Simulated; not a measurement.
Results of a calculation; reference values are marked as such.
All-electron atom: Yb2+ in [Xe] 4f14.

Level of theory: non-relativistic Kohn-Sham, RPBE, spin-polarised, spherical densities, point nucleus; relativity is left out, which matters for an element this heavy (a radial shooting solver on a logarithmic mesh with Libxc functionals).

Energy parts (eV):
total: -364497.30
kinetic: 364396.81
electron-nucleus: -867083.92
Hartree: 145803.96
exchange-correlation: -7614.15

Orbitals (lengths in bohr, moments of r in powers of bohr; <r^-3> diverges for s and p1/2; r(max) is where P^2 peaks):
orbital  occ.  eigenvalue (eV)   r(max)      <r^2>  <r^-3>      <r>
1s          2        -56771.62  0.01436  0.0006265       -  0.02165
2s          2        -9217.012  0.07839   0.009863       -  0.09172
2p          6        -8810.316  0.06093   0.007309   11900  0.07766
3s          2        -2069.341   0.2164    0.06255       -   0.2343
3p          6        -1883.823   0.2043    0.05810    2501   0.2242
3d         10        -1538.482   0.1619    0.04561   436.3   0.1974
4s          2        -404.5189   0.4902     0.3132       -   0.5269
4p          6        -329.0982   0.4928     0.3280   554.9   0.5371
4d         10        -192.9872   0.4933     0.3675   82.23   0.5627
5s          2         -59.6356    1.168      1.960       -    1.319
5p          6         -39.9861    1.282      2.543   65.70    1.495
4f         14         -21.4509   0.4758     0.7385   13.10   0.7427

The highest occupied level is 4f at -21.451 eV. Summed over all electrons, <r^2> = 36.78 bohr^2, which gives a Langevin (diamagnetic) susceptibility term of -29.1 x 10^-6 cm^3/mol. The electron density at the nucleus is 2.451e+05 e/bohr^3. For comparison, the ionisation energy in NIST's Atomic Spectra Database is 25.05 eV (semi-empirical). In exact Kohn-Sham theory the highest level is minus the ionisation energy, but local and semilocal functionals leave it too shallow, through self-interaction and a potential that decays too fast; potentials with the right tail come closer. The density falls to 0.001 e/bohr^3 at r = 3.31 bohr. Virial ratio -V/T = 2.00028.

Run time: the calculation behind this took 0.26 s (wall time) on one thread (processor not recorded).
